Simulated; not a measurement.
Basis sets compared for Ru(C5H4Me)(CO)2(CHO) (C₉H₈O₃Ru). Charge 0, multiplicity 1. Geometry PBE-D4/def2-SVP. The program on 4 threads of Arm Neoverse V1 on a shared host; times are rough, and most runs start from earlier orbitals.

Cartesian coordinates in Å:
```
Ru 0.540 0.702 -0.074
C -0.569 -1.358 -0.060
C -0.861 -2.212 -1.258
C 0.555 -1.469 0.813
C 0.400 -0.500 1.874
C -0.843 0.178 1.680
C -1.430 -0.318 0.471
H -1.406 -1.647 -2.039
H -1.499 -3.073 -0.964
H 0.066 -2.617 -1.705
H 1.396 -2.163 0.688
H 1.094 -0.346 2.709
H -1.253 0.979 2.306
H -2.387 0.003 0.044
C 0.493 0.976 -1.917
O 0.447 1.093 -3.076
C 2.332 1.190 0.013
O 3.466 1.453 0.082
C -0.061 2.670 0.104
O -1.212 2.987 0.318
H 0.731 3.472 -0.008
```

In the def2 sets Ru takes a core potential; there is no spin–orbit coupling.

Binding counts from free atoms (Ru quintet, C triplet, H doublet, O triplet) in the same basis, without a counterpoise term.

| level | functions | energy (Eh) | HOMO (eV) | LUMO (eV) | binding per atom (eV) | wall time |
| --- | --- | --- | --- | --- | --- | --- |
| PBE-D4/def2-SVP | 239 | -667.4146 | -4.88 | -2.02 | 5.35 | 6 s |
| PBE0-D4/def2-SVP | 239 | -667.3604 | -6.03 | -1.11 | 5.14 | 9.5 s |

(1) Estimate the rows for PBE-D4/def2-TZVP, PBE0-D4/def2-TZVP.

## Answers

(1) 
| level | functions | energy (Eh) | HOMO (eV) | LUMO (eV) | binding per atom (eV) | wall time |
| --- | --- | --- | --- | --- | --- | --- |
| PBE-D4/def2-TZVP | 460 | -668.0793 | -5.02 | -2.16 | 5.28 | 13 s |
| PBE0-D4/def2-TZVP | 460 | -668.0222 | -6.11 | -1.20 | 5.07 | 26 s |
